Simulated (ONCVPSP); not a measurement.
**Cf (Z = 98): ONCV pseudisation with PBE, fully relativistic reference atom.**

Cf, optimised norm-conserving Vanderbilt (ONCV), made with ONCVPSP 4.0.1 (PBE, fully relativistic). Core [Xe] 4f14 5d10 6s2, reference 5f10 6p6 7s0.5 (charge +1.5). Waves: 7s: rc 2.95 bohr, ncon 3, nbas 6, qcut 1.9 1/bohr, 2 projectors, debl 3.3 Ha; 6p: rc 2.10 bohr, ncon 4, nbas 9, qcut 5.4 1/bohr, 2 projectors, debl 3.7 Ha; d scattering state at 0.03 Ha: rc 2.85 bohr, ncon 3, nbas 7, qcut 4 1/bohr, 2 projectors, debl 1.2 Ha; 5f: rc 1.25 bohr, ncon 4, nbas 9, qcut 11.3 1/bohr, 2 projectors, debl 1.5 Ha. Local part: polynomial inside 1.05 bohr (lpopt 5, dvloc0 0 Ha). Core correction: Teter function, fcfact 4, rcfact 1.3.

Open shells are filled in proportion to 2j + 1.

In the d channel the program set the typed energies aside and used 0.050, 1.250 Ha (j = l + 1/2; the other j can differ).

All-electron outer shells of the reference configuration (PBE, scalar-relativistic, ld1.x):

```tsv
shell	level (eV)	outermost node (bohr)	outermost maximum (bohr)
6p	-34.52	0.79	1.44
5f	-14.40	0.38	0.87
7s	-12.32	1.55	3.05
```

What the tests gave:

| Item | Value |
| --- | --- |
| Cutoffs needed | 59 Ha and 101 Ha (the cutoffs (Ha) at which the residual kinetic energy of the hardest occupied pseudo-wave falls to 1 and 0.1 mHa per electron) |
| Ghost test | ghosts flagged at negative energy: s at -356.4 eV, s at -15.9 eV, p3/2 at -50.5 eV; GHOST(+) flagged for p1/2 at 16.0 eV, d5/2 at 60.7 eV, d3/2 at 100.3 eV; a true bound ghost makes a file unfit for plane-wave use |
| Configuration tests | 3 of 4 tests not solved or not reliable |
| rms error of d²Exc/dni dnj | 7.24 mHa without and 4.74 mHa with the model core |

Generation and tests took about 12 s on one core of a shared server CPU.
